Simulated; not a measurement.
Reactions of `NC[SiH](N)N`.

Calculated with an electronic-structure code (gas phase, PBE0-D4/def2-TZVP geometries, no zero-point term in ΔE). CCSD(T)/CBS adds triple-zeta CCSD(T) − MP2 to the extrapolated MP2 energy (def2 sets, frozen cores). This one scheme is used for every species. DFT in def2-TZVPP. For Br, Ge outer-core shells are correlated without core-valence functions, which leaves a few kJ/mol of doubt a bond. Scalar relativity is left out up to krypton. One conformer a species, not always the lowest.

```json
{"reaction": "`NC[SiH](N)N` + `N[SiH3]` → `N[SiH](N)N[SiH3]` + CH₃NH₂", "PBE0-D4 (eV)": "-0.94", "B2PLYP (eV)": "-0.99", "CCSD(T)/CBS(def2) (eV)": "-0.99"}
{"reaction": "`NC[SiH](N)N` + `CB[SiH2][SiH2]Cl` → `CB[SiH](N)N` + `NC[SiH2][SiH2]Cl`", "PBE0-D4 (eV)": "0.31", "B2PLYP (eV)": "0.27", "CCSD(T)/CBS(def2) (eV)": "0.28"}
{"reaction": "`NC[SiH](N)N` + NH₃ → `NCN` + `N[SiH2]N`", "PBE0-D4 (eV)": "0.47", "B2PLYP (eV)": "0.41", "CCSD(T)/CBS(def2) (eV)": "0.49"}
{"reaction": "`NC[SiH](N)N` + `[NH2][GeH2][OH]` → `N[SiH](N)O` + `N[CH2][GeH2][NH2]`", "PBE0-D4 (eV)": "-0.75", "B2PLYP (eV)": "-0.79", "CCSD(T)/CBS(def2) (eV)": "-0.81"}
{"reaction": "`NC[SiH](N)N` + CH₃OH → `CO[SiH](N)N` + CH₃NH₂", "PBE0-D4 (eV)": "-1.27", "B2PLYP (eV)": "-1.40", "CCSD(T)/CBS(def2) (eV)": "-1.35"}
{"reaction": "`NC[SiH](N)N` + `CN[SiH3]` → `N[SiH](N)N[SiH3]` + `CCN`", "PBE0-D4 (eV)": "-1.41", "B2PLYP (eV)": "-1.46", "CCSD(T)/CBS(def2) (eV)": "-1.49"}
{"reaction": "`NC[SiH](N)N` + `COB(O)Br` → `NC[SiH](N)O` + `COB(N)Br`", "PBE0-D4 (eV)": "-0.39", "B2PLYP (eV)": "-0.42", "CCSD(T)/CBS(def2) (eV)": "-0.41"}
{"reaction": "`NC[SiH](N)N` + `O[SiH3]` → `NCO[SiH3]` + `N[SiH2]N`", "PBE0-D4 (eV)": "0.42", "B2PLYP (eV)": "0.36", "CCSD(T)/CBS(def2) (eV)": "0.45"}
{"reaction": "`NC[SiH](N)N` + `C=C(N)N` → `N[SiH](N)N` + `C=C(N)CN`", "PBE0-D4 (eV)": "-0.97", "B2PLYP (eV)": "-1.06", "CCSD(T)/CBS(def2) (eV)": "-1.09"}
```

Largest T1 diagnostic: 0.012, for `CB[SiH2][SiH2]Cl`.

Wall times of runs on species here (4 to 14 atoms): PBE0-D4/def2-TZVPP single point (25 runs), 0.46 to 15 s each on 2 to 4 threads, plus one NVIDIA H100 GPU for one of the runs; PBE0-D4/def2-TZVP vibrational analysis (19 runs), 7.5 s to 9.6 min each on 2 to 4 threads. They ran on various AMD EPYC, Arm Neoverse and Intel Xeon processors (where recorded). Some hosts and some GPUs were shared, so the times are rough. The program was a development build.
